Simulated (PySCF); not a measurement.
**Removing the step error of a finite difference**

System: O2Zr (SMILES [O]=[Zr]=[O]), singlet, geometry from GFN2-xTB (such geometries of metal compounds can be far from the true shape) (core potentials on Zr). Level: PBE0/def2-SVP, polarisability run with PySCF. Sums are taken with unrounded values, so a last digit can differ.

Second differences of the energy in a field along z gave a polarisability along z of 34.617 bohr³ at step 0.005 and 43.121 bohr³ at step 0.05 (atomic units).

Extrapolate to zero step.

The leading error of a symmetric difference goes as h², so A(h) = A0 + c h². Then c = (43.121 - (34.617))/(0.05² - 0.005²) = 3440 (atomic units) and A0 = 34.617 - c × 0.005² = 34.531 bohr³. The analytic value from the same program and level is 34.579 bohr³: the smaller step missed it by 0.038, the extrapolation by -0.048. Here the extrapolation doesn't help: orders beyond h², or the noise of grid and SCF, matter at these steps.
